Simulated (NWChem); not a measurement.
Molecule: BH₅O; SMILES of its parts B.O

```xyz
7

B     -0.0150     0.9413     0.0000
H     -0.6004     1.2262    -1.0283
H      1.1817     1.1965     0.0000
H     -0.6004     1.2262     1.0283
O     -0.0724    -0.7311     0.0000
H      0.4104    -1.0511    -0.7739
H      0.4104    -1.0511     0.7739
```
Atoms are numbered in this order, from 1.

Results from NWChem. All runs use the structure optimised with PBE0/def2-SVP. B3LYP is NWChem's, with the RPA form of VWN correlation. Field at 589 nm.

For level B3LYP/aug-cc-pVDZ:

```yaml
isotropic polarisability (bohr³): 29.4
anisotropy (bohr³): 1.8
```

Estimate the same quantities for level B3LYP/def2-SVP.


| Property | Result |
|---|---|
| isotropic polarisability (bohr³) | 22.3 |
| anisotropy (bohr³) | 3.9 |
